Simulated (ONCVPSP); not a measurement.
neptunium: excitation energies, all-electron against ONCV

ONCVPSP 4.0.1 input, shortened (lines: element, Z, core and valence counts, functional; n l f; lmax; l rc ep ncon nbas qcut; lloc lpopt rc5 dvloc0; l nproj debl; icmod fcfact rcfact), LDA (Perdew-Wang 92), fully relativistic:

```
  Np 93.00   13    5  -001012      upf
    1    0    2.00
    2    0    2.00
    2    1    6.00
    3    0    2.00
    3    1    6.00
    3    2   10.00
    4    0    2.00
    4    1    6.00
    4    2   10.00
    4    3   14.00
    5    0    2.00
    5    1    6.00
    5    2   10.00
    5    3    3.50
    6    0    2.00
    6    1    6.00
    6    2    1.50
    7    0    2.00
    3
    0    2.70    0.00    4    8    3.70
    1    2.15    0.00    4    8    5.50
    2    3.85    0.00    4    8    4.60
    3    1.95    0.00    4    8    8.70
    4    5    1.25    1.00
    0    2    0.50
    1    2    2.20
    2    2    0.40
    3    2    1.60
    3    3.00    1.35
```

Open shells are filled in proportion to 2j + 1.

Energies are relative to the spin-unpolarised reference configuration 5f3.5 6s2 6p6 6d1.5 7s2; without spin polarisation the order of configurations can differ from experiment.

(1) Give the all-electron excitation energy and the error of the potential for: 5f4 6s2 6p6 6d1 7s2; 5f4 6s2 6p6 6d1 7s1; 5f4 6s2 6p6 6d1 7s0; 5f3 6s2 6p6 6d2 7s1.

Note: ghosts flagged at negative energy: s at -97.5 eV; GHOST(+) flagged for p3/2 at 24.9 eV, d5/2 at 60.5 eV, p1/2 at 70.5 eV, d3/2 at 79.6 eV. A true bound ghost makes a file unfit for plane-wave use.

Answers

(1)

```
valence configuration  charge  ΔE all-electron (eV)  error AE − PS (meV)
  5f4 6s2 6p6 6d1 7s2       0                -1.210                  +11
  5f4 6s2 6p6 6d1 7s1      +1                 5.836                  +21
  5f4 6s2 6p6 6d1 7s0      +2                18.385                  +30
  5f3 6s2 6p6 6d2 7s1      +1                 9.322                 -3.6
```

The ONCVPSP run behind this needed 12 s on one thread (processor not recorded).
